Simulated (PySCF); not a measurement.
Input for PySCF:
```python
from pyscf import gto, scf, dft

mol = gto.M(
    atom='''
O    -1.26683570    0.43646074   -0.02466647
S    -0.01836758   -0.37354518    0.01924988
O     1.30357086    0.31062963   -0.01383328
''',
    basis='def2-sv(p)',
    spin=2,
    verbose=4,
)

mf = dft.UKS(mol)
mf.xc = 'r2scan'
mf.kernel()
mf.analyze()
```

### Question
What does this run give for the dipole moment, nuclear repulsion energy?

### Answer

| Property | Result |
|---|---|
| dipole moment | 1.45 D |
| nuclear repulsion energy | 104.1485 Eh |

The input sets a triplet (`spin=2`), which is an excited state of SO₂: its ground state is a singlet. The dipole moment belongs to the triplet solution on which the SCF converged, which isn't shown to be the lowest triplet. The nuclear repulsion energy depends only on the nuclei and their positions.
